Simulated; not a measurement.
Consider the ligand exchange at the Al–C bond: `CC(C)[CH2][AlH2]` + `NC#C[SiH3]` → `[AlH2][NH]C#C[SiH3]` + `CC(C)C`.

Isolated molecules relaxed with PBE0-D4/def2-TZVP; ΔE leaves out vibrations. CCSD(T)/CBS adds triple-zeta CCSD(T) − MP2 to the extrapolated MP2 energy (def2 sets, frozen cores). Functionals use def2-TZVPP. Each species was taken in one conformer, which may not be the lowest.

CCSD(T)/CBS gives -125.2 kJ/mol.

Question: Another level gave -129.3 kJ/mol. Which?
A. r2SCANh-D4/def2-TZVPP
B. BHLYP-D4/def2-TZVPP
C. PBE/def2-TZVPP
D. HF/def2-TZVPP

Answer: B. BHLYP-D4 -129.3, r2SCANh-D4 -124.6, PBE -118.3, HF/def2-TZVPP -136.7 kJ/mol.

Largest T1 diagnostic among the species: 0.014.

In def2-TZVPP, CCSD(T) changes the Hartree–Fock value by +9.7 kJ/mol (the triples alone add +1.1 kJ/mol) and MP2 changes it by +7.2 kJ/mol. At CCSD(T), def2-SVP lies −5.5 kJ/mol from the extrapolated value and def2-TZVPP −1.8 kJ/mol.

CCSD(T)/CBS has its own doubt, a few kJ/mol and more with outer-core shells, so smaller differences from it don't rank the levels.

Wall times of runs on species here (9 to 16 atoms): PBE0-D4/def2-TZVPP single point (4 runs), 1.4 to 12 s each; PBE0-D4/def2-TZVP vibrational analysis (4 runs), 83 s to 8.3 min each. They ran on 2 to 4 threads of Arm Neoverse V1 or Intel Xeon 6975P-C (where recorded). Some hosts were shared, and the program was a development build.
